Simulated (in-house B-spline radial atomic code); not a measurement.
Ionisation energies along the 85-electron series, configuration [Xe] 4f14 5d10 5f5 6s2, as differences of self-consistent energies. NIST's values go from ground level to ground level; the uncertainty of those that are theory runs from under 0.1 % in few-electron ions to several per cent in heavy many-electron ones. Computed with a B-spline radial code for spherical atoms: non-relativistic Hartree-Fock, average of the configuration, point nuclei.

For ions that NIST doesn't list, the configuration is carried over from the isoelectronic series.

This level leaves out relativity, spin-orbit splitting included, which matters for heavy ions.

| ion | configuration after | ionisation energy (eV) | IE/(q+1)² (eV) |
| --- | --- | --- | --- |
| Rg26+ | [Xe] 4f14 5d10 5f4 6s2 | 706.8 | 0.96954 |
| Cn27+ | [Xe] 4f14 5d10 5f4 6s2 | ? | ? |
| Fl29+ | [Xe] 4f14 5d10 5f4 6s2 | 845.1 | 0.93894 |
| Mc30+ | [Xe] 4f14 5d10 5f4 6s2 | ? | ? |
| Lv31+ | [Xe] 4f14 5d10 5f4 6s2 | 943.0 | 0.9209 |
| Ts32+ | [Xe] 4f14 5d10 5f4 6s2 | 993.7 | 0.91249 |
| Og33+ | [Xe] 4f14 5d10 5f4 6s2 | 1045.5 | 0.90444 |

(1) Fill in the row of Cn27+.

(2) Fill in the row of Mc30+.

## Answers

(1) ionisation energy (eV): 751.7; IE/(q+1)² (eV): 0.95883.

(2) ionisation energy (eV): 893.4; IE/(q+1)² (eV): 0.92971.

Run times: 14 timed runs behind this took 0.07 to 0.13 s of wall time each (median 0.09 s), on one thread (processor not recorded).
